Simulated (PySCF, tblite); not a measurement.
C9H6O.
Structure used (GFN2-xTB), in Å, numbered top down from 1:
```
atom  x, y, z in Å
C1     1.9516    2.3034   -2.1036
C2     1.5905    1.2100   -1.7617
C3     1.2280   -0.1481   -1.4336
O4     1.6955   -1.0891   -2.0401
C5     0.2594   -0.2931   -0.3218
C6    -0.1370   -1.5782    0.0488
C7    -1.0379   -1.7580    1.0795
C8    -1.5496   -0.6571    1.7493
C9    -1.1602    0.6230    1.3860
C10   -0.2593    0.8097    0.3546
H11    2.2481    3.2731   -2.3800
H12    0.2759   -2.4199   -0.4877
H13   -1.3436   -2.7540    1.3636
H14   -2.2540   -0.7960    2.5562
H15   -1.5614    1.4775    1.9102
H16    0.0465    1.8056    0.0689
```

The calculation used PBE0/pcSseg-1 in PySCF (dipole) on a GFN2-xTB geometry, gas phase.

Masses are those of the commonest isotopes; rigid-rotor values at the optimised geometry. The values belong to one conformer with, in the numbering `[CH:1]#[C:2][C:3](=[O:4])[c:5]1[cH:6][cH:7][cH:8][cH:9][cH:10]1`, C2–C3–C5–C6 180°.

Question: What are A, B and C (GHz)?

Answer: Ia = 171.05, Ib = 512.57, Ic = 683.62 u·Å²; 505379 MHz·u·Å²/I gives 2955, 986.0 and 739.3 MHz, that is A = 2.9545, B = 0.9860, C = 0.7393 GHz.

Question: What kind of rotor is it?

Answer: An asymmetric top: κ = (2 × 986.0 − 2955 − 739.3)/(2955 − 739.3) = -0.78.

Question: Is it planar, by Δ = Ic − Ia − Ib?

Answer: Planar: Δ = Ic − Ia − Ib = 0.00 u·Å². For a rigid frame Δ = −2 Σ m c², so it vanishes when all atoms lie in the ab plane; here none is more than 0.01 Å from it.

Question: Where do the levels up to J = 2 lie, in MHz?

Answer: Above 0(0,0):
J = 1: 1(0,1) 1725, 1(1,1) 3694, 1(1,0) 3940
J = 2: 2(0,2) 5154, 2(1,2) 6898, 2(1,1) 7638, 2(2,1) 13543, 2(2,0) 13565
The levels of one J sum to (2J + 1)J(J + 1)(A + B + C)/3.

Question: Which types of transition are allowed, and where do some lines up to J = 5 fall?

Answer: The dipole components are |μa| = 1.74 D, |μb| = 3.00 D, |μc| = 0.00 D; the mirror of this Cs structure is the ab plane, so μc vanishes by symmetry and there are no c-type lines. Intensities carry the squares of the components, which stand as 0.34 : 1.00 (a : b). Some lines, for components of 0.1 D or more:

```tsv
type	branch	J(Ka,Kc)	MHz	lower level (cm⁻¹)
a	Q	5(2,3) ← 5(2,4)	707	1.140
a	R	3(1,3) ← 2(1,2)	4793	0.230
a	R	3(0,3) ← 2(0,2)	5090	0.172
b	R	2(1,2) ← 1(0,1)	5172	0.058
a	R	3(1,2) ← 2(1,1)	5532	0.255
a	R	4(1,4) ← 3(1,3)	6367	0.390
b	Q	5(2,4) ← 5(1,5)	8197	0.867
b	R	5(1,5) ← 4(0,4)	9047	0.565
b	R	2(2,1) ← 1(1,0)	9603	0.131
b	Q	4(3,1) ← 4(2,2)	10222	0.865
b	Q	3(3,0) ← 3(2,1)	10366	0.628
b	Q	3(3,1) ← 3(2,2)	10472	0.624
b	R	3(2,2) ← 2(1,1)	11081	0.255
b	R	3(3,0) ← 2(2,1)	15649	0.452
b	R	5(3,2) ← 4(2,3)	19252	0.854
b	R	4(4,1) ← 3(3,0)	21547	0.974
```

Question: Estimate the classical rotational partition function at 200 K, 298.15 K and 500 K.

Answer: Point group Cs, symmetry number σ = 1; q = (√π/σ)·√((kT/h)³/(ABC)), k/h = 20836.6 MHz/K: 325000 at 200 K, 591000 at 298.15 K, 1280000 at 500 K.

Its GFN2-xTB frequencies are all real (lowest 33 cm⁻¹). These are rigid-rotor constants of the computed structure; measured ground-state constants (B0) also hold zero-point vibration.

Time and hardware: one of the runs behind this, the PBE0/pcSseg-1 NMR shielding run (16 atoms in its input), needed 48 s of wall time on one thread (processor not recorded).
